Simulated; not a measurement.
Reaction (formal exchange of groups at the Se–Ge bond): `B[CH2][GeH2][SeH]` + `O=CO` → `O=C(O)[SeH]` + `B[CH2][GeH3]`

Computed with an electronic-structure code on PBE0-D4/def2-TZVP structures; ΔE is electronic, products minus reactants. CCSD(T)/CBS adds triple-zeta CCSD(T) − MP2 to the extrapolated MP2 energy (def2 sets, frozen cores). This one scheme is used for every species. Functionals use def2-TZVPP. B3LYP here is the variant with VWN-RPA as its local correlation; programs differ in this. HSE06 is defined as in plane-wave codes. For Ge, Se outer-core shells are correlated without core-valence functions, which leaves a few kJ/mol of doubt a bond. Scalar relativity is left out up to krypton. One conformer a species, not always the lowest.

```csv
level,ΔE (kJ/mol),difference from CCSD(T)/CBS
LDA (SPW92),65.0,-21.6
PBE-D4,73.8,-12.8
revPBE-D4,72.1,-14.5
BLYP-D4,73.9,-12.7
r2SCAN-D4,74.8,-11.8
PBE0-D4,82.2,-4.4
r2SCANh-D4,78.1,-8.5
r2SCAN0-D4,82.8,-3.8
HSE06-D4,82.3,-4.3
BHLYP-D4,91.0,4.4
CAM-B3LYP-D4,80.0,-6.6
ωB97M-V,82.9,-3.7
B2PLYP,81.0,-5.6
PBE-QIDH,86.2,-0.4
revPBE,72.3,-14.3
BLYP,70.6,-16.0
PBE0,80.0,-6.6
B3LYP,77.2,-9.4
r2SCANh,77.3,-9.3
r2SCAN0,81.9,-4.7
HSE06,80.0,-6.6
BHLYP,85.9,-0.7
CAM-B3LYP,77.4,-9.2
LC-ωPBE,80.2,-6.4
RPA@PBE/def2-TZVPP,80.5,-6.1
HF/def2-SVP,95.6,9.0
MP2/def2-SVP,84.5,-2.1
CCSD/def2-SVP,85.5,-1.1
CCSD(T)/def2-SVP,82.2,-4.4
HF/def2-TZVPP,96.9,10.3
MP2/def2-TZVPP,86.5,-0.1
SCS-MP2/def2-TZVPP,85.9,-0.7
CCSD/def2-TZVPP,87.4,0.8
CCSD(T)/def2-TZVPP,84.4,-2.2
HF/def2-QZVPP,96.0,9.4
MP2/def2-QZVPP,87.4,0.8
SCS-MP2/def2-QZVPP,86.7,0.1
HF/CBS(def2),95.9,9.3
MP2/CBS(def2),88.6,2.0
CCSD/CBS(def2),89.5,2.9
CCSD(T)/CBS,86.6,0
```

Largest T1 diagnostic among the species: 0.016.

From PBE to PBE0 (25 % exact exchange), in def2-TZVPP and without D4, ΔE moves by +8.4 kJ/mol. In def2-TZVPP, CCSD(T) changes the Hartree–Fock value by −12.5 kJ/mol (the triples alone add −3.0 kJ/mol) and MP2 changes it by −10.4 kJ/mol. Leaving LDA and LC-ωPBE aside and taking each functional with its dispersion term where it has one, the values, not all of them listed here, spread over 19.4 kJ/mol, from B97M-V to BHLYP-D4. LDA lies −6.6 kJ/mol from PBE without D4.

CCSD(T)/CBS has its own doubt, a few kJ/mol and more with outer-core shells, so smaller differences from it don't rank the levels.

Wall times of runs on species here (5 to 11 atoms): revPBE-D4/def2-TZVPP single point (4 runs), 1.1 to 2.4 s each on 2 to 4 threads; PBE0-D4/def2-TZVPP single point (4 runs), 1.6 to 4 s each on 2 to 4 threads; B3LYP-D4/def2-TZVPP single point (4 runs), 2 to 6.5 s each on 2 to 4 threads; r2SCAN-D4/def2-TZVPP single point (4 runs), 2.3 to 5.5 s each on 2 to 4 threads; PBE0-D4/def2-TZVP relaxation (4 runs), 11 to 69 s each on 2 to 4 threads; CCSD(T)/def2-QZVPP single point, 8 min on 2 threads. They ran on various AMD EPYC, Arm Neoverse and Intel Xeon processors. The hosts were shared, and the program was a development build.
